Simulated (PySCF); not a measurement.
H$_{2}$Ge, charge +1, doublet, geometry from GFN2-xTB (a state made from the parent by changing its charge; the spin is typed, not shown lowest); HF/aug-cc-pVDZ, IEF-PCM(tetrahydrofuran) in PySCF.

Here is a job for PySCF.
```python
from pyscf import gto, scf, solvent

mol = gto.Mole()
mol.atom = '''
    Ge    0.00650544    0.00018343    0.05191182
    H    -0.13454619   -1.39586408   -0.82185031
    H    -0.07362802    1.38999448   -0.83932795
'''
mol.basis = 'aug-cc-pvdz'
mol.charge = 1
mol.spin = 1
mol.verbose = 4
mol.build()

mf = scf.UHF(mol)
mf = mf.PCM()
mf.with_solvent.method = 'IEF-PCM'
mf.with_solvent.eps = 7.4257
mf.with_solvent.lebedev_order = 41
mf.kernel()
```

What the program printed (banner, timings and long lists left out):

```
PySCF version 2.14.0

[INPUT] verbose = 4
[INPUT] num. atoms = 3
[INPUT] num. electrons = 33
[INPUT] charge = 1
[INPUT] spin (= nelec alpha-beta = 2S) = 1
[INPUT] symmetry False subgroup None
[INPUT] Mole.unit = angstrom
[INPUT] Symbol           X                Y                Z      unit          X                Y                Z       unit  Magmom
[INPUT]  1 Ge     0.006505440000   0.000183430000   0.051911820000 AA    0.012293499920   0.000346632463   0.098099122428 Bohr   0.0
[INPUT]  2 H     -0.134546190000  -1.395864080000  -0.821850310000 AA   -0.254255450204  -2.637800818318  -1.553072001289 Bohr   0.0
[INPUT]  3 H     -0.073628020000   1.389994480000  -0.839327950000 AA   -0.139136792894   2.626708881857  -1.586099954193 Bohr   0.0

nuclear repulsion = 20.6787038754238
number of shells = 19
number of NR pGTOs = 108
number of NR cGTOs = 54
basis = aug-cc-pvdz
ecp = {}

******** <class 'pyscf.solvent._attach_solvent.PCMUHF'> ********
method = PCMUHF
initial guess = minao
damping factor = 0
level_shift factor = 0
DIIS = <class 'pyscf.scf.diis.CDIIS'>
diis_start_cycle = 1
diis_space = 8
diis_damp = 0
SCF conv_tol = 1e-09
SCF conv_tol_grad = None
SCF max_cycles = 50
direct_scf = True
direct_scf_tol = 1e-13
number electrons alpha = 17  beta = 16
******** <class 'pyscf.solvent.pcm.PCM'> (In testing) ********

WARN: PCM is an experimental feature. It is still in testing.
Features and APIs may be changed in the future.

lebedev_order = 41 (590 grids per sphere)
eps = 7.4257
frozen = False
Set gradient conv threshold to 3.16228e-05
PCM E_diel = -0.00015400083725807
Solvent Energy = -0.00015400083725807
init E= -2075.46765521372

PCM E_diel = -0.0949969694635554
Solvent Energy = -0.0949969694635554
cycle= 1 E= -2076.19063351167  delta_E= -0.723  |g|= 0.191  |ddm|= 0.812
PCM E_diel = -0.0919435963832651
Solvent Energy = -0.0919435963832651
cycle= 2 E= -2076.23318629873  delta_E= -0.0426  |g|= 0.0585  |ddm|= 0.337
PCM E_diel = -0.0915878942616193
Solvent Energy = -0.0915878942616193
cycle= 3 E= -2076.23678402425  delta_E= -0.0036  |g|= 0.0206  |ddm|= 0.11
PCM E_diel = -0.0914378895680563
Solvent Energy = -0.0914378895680563
cycle= 4 E= -2076.2375441754  delta_E= -0.00076  |g|= 0.00585  |ddm|= 0.0531
PCM E_diel = -0.0914272504819972
Solvent Energy = -0.0914272504819972
cycle= 5 E= -2076.23761736049  delta_E= -7.32e-05  |g|= 0.00119  |ddm|= 0.0186
PCM E_diel = -0.0914349533196446
Solvent Energy = -0.0914349533196446
cycle= 6 E= -2076.23762054978  delta_E= -3.19e-06  |g|= 0.000299  |ddm|= 0.00344
PCM E_diel = -0.0914356950588101
Solvent Energy = -0.0914356950588101
cycle= 7 E= -2076.23762076643  delta_E= -2.17e-07  |g|= 8.19e-05  |ddm|= 0.000586
PCM E_diel = -0.0914355529315599
Solvent Energy = -0.0914355529315599
cycle= 8 E= -2076.2376207838  delta_E= -1.74e-08  |g|= 1.76e-05  |ddm|= 0.000209
PCM E_diel = -0.0914354973022517
Solvent Energy = -0.0914354973022517
cycle= 9 E= -2076.23762078465  delta_E= -8.54e-10  |g|= 8.53e-06  |ddm|= 4.64e-05
PCM E_diel = -0.0914354989760823
Solvent Energy = -0.0914354989760823
Extra cycle  E= -2076.23762078481  delta_E= -1.56e-10  |g|= 6.25e-06  |ddm|= 1.55e-05
converged SCF energy = -2076.23762078481  <S^2> = 0.76513046  2S+1 = 2.0150737
```
